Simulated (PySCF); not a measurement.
A PySCF script (with the pyscf-properties extension) for the NMR shieldings of `C([C@H]1C(=C)[SiH2]1)OC`, C₅H₁₀OSi, on a GFN2-xTB geometry:

```python
import basis_set_exchange as bse
import numpy as np
from pyscf import gto, dft
from pyscf.prop import nmr

atoms = """
C    -2.664653    0.320132   -0.919557
C    -1.806314    0.107422    0.053087
Si   -1.210479   -0.629436    1.650813
C    -0.353053    0.416763    0.306461
C     0.652403   -0.234820   -0.622834
O     1.750003   -0.821589    0.048795
C     2.600876    0.107754    0.668134
H    -3.679617   -0.044253   -0.879623
H    -2.395882    0.879196   -1.806374
H    -0.918356   -2.047744    1.713002
H    -1.551007    0.047552    2.891764
H    -0.138622    1.463909    0.502461
H     1.019945    0.490255   -1.367015
H     0.177037   -1.065225   -1.150806
H     3.443314   -0.458804    1.060817
H     2.966330    0.850499   -0.052772
H     2.101076    0.630419    1.491586
"""
names = dict.fromkeys(["C", "Si", "O", "H"], "pcSseg-1")
basis = {el: gto.basis.parse(bse.get_basis(n, elements=[el], fmt="nwchem")) for el, n in names.items()}
mol = gto.M(atom=atoms, basis=basis, charge=0, verbose=0)
mf = dft.RKS(mol, xc="PBE0")
mf.grids.level = 2
mf.grids.alignment = dft.numint.BLKSIZE   # the property module wants whole blocks of grid points
mf.conv_tol = 1e-9
mf.kernel()

calc = nmr.RKS(mf)   # GIAO
C = mf.mo_coeff
Co = C[:, mf.mo_occ > 0]
resp = mf.gen_response(singlet=True, hermi=2)
def vind(x):   # induced exchange potential for any number of trial vectors
    d = np.einsum("pi,xij,qj->xpq", C, 2 * x.reshape(-1, C.shape[1], Co.shape[1]), Co, optimize=True)
    return np.einsum("xpq,pi,qj->xij", resp(d - d.transpose(0, 2, 1)), C, Co, optimize=True).ravel()
mo1, _ = nmr.rhf.solve_mo1(calc, with_cphf=vind)
sigma = calc.kernel(mo1)
for i, s in enumerate(sigma):   # ppm
    w = np.linalg.eigvalsh((s + s.T) / 2)
    print("%2d %-2s iso %8.1f  s11 %8.1f  s22 %8.1f  s33 %8.1f" % (i, mol.atom_pure_symbol(i), w.mean(), *w))
```

Question: Give the expected output.

Answer: 
```
 0 C  iso     54.7  s11    -57.6  s22     62.2  s33    159.4
 1 C  iso     34.8  s11    -53.4  s22    -28.6  s33    186.4
 2 Si iso    494.4  s11    382.5  s22    431.0  s33    669.6
 3 C  iso    166.3  s11    136.0  s22    153.7  s33    209.3
 4 C  iso    110.8  s11     74.3  s22     97.2  s33    160.8
 5 O  iso    288.8  s11    218.1  s22    305.3  s33    342.9
 6 C  iso    129.4  s11     95.1  s22    111.6  s33    181.4
 7 H  iso     25.2  s11     22.8  s22     23.6  s33     29.4
 8 H  iso     25.1  s11     21.9  s22     23.5  s33     30.0
 9 H  iso     28.6  s11     24.3  s22     26.4  s33     35.1
10 H  iso     28.5  s11     24.0  s22     25.5  s33     35.9
11 H  iso     29.7  s11     24.5  s22     28.0  s33     36.6
12 H  iso     27.6  s11     22.1  s22     28.6  s33     32.1
13 H  iso     28.4  s11     23.0  s22     29.8  s33     32.4
14 H  iso     28.0  s11     24.1  s22     25.4  s33     34.4
15 H  iso     28.8  s11     25.3  s22     26.1  s33     35.0
16 H  iso     27.9  s11     23.6  s22     27.2  s33     32.8
```

These numbers come from an equivalent density-fitted implementation of the same equations, which agrees with the script to about 0.01 ppm for H and up to a few tenths of a ppm for heavy atoms, so last digits may differ.

Question: Turn these shieldings into chemical shifts. Scale: 13C (186.93 ppm), 29Si (349.16 ppm), 1H (31.72 ppm) against TMS; 17O (336.08 ppm) vs H2O (reference shieldings calculated alike).

Answer: Averaging equivalent atoms: C 1: 152.1; C 0: 132.3; C 4: 76.1; C 6: 57.5; C 3: 20.6; Si 2: -145.2; O 5: 47.3; H 8: 6.61; H 7: 6.48; H 12: 4.13; H 14/15/16: 3.50; H 13: 3.28; H 10: 3.24; H 9: 3.11; H 11: 2.03 ppm. Experimental scales use liquid or dissolved standards, which lie at an offset from isolated H2O (liquid H2O: subtract about 36 ppm).

Size and cost of the density-fitted run: 176 basis functions, 60 s wall time on 1 thread of an Arm Neoverse N1, shared host; peak memory 0.87 GiB.
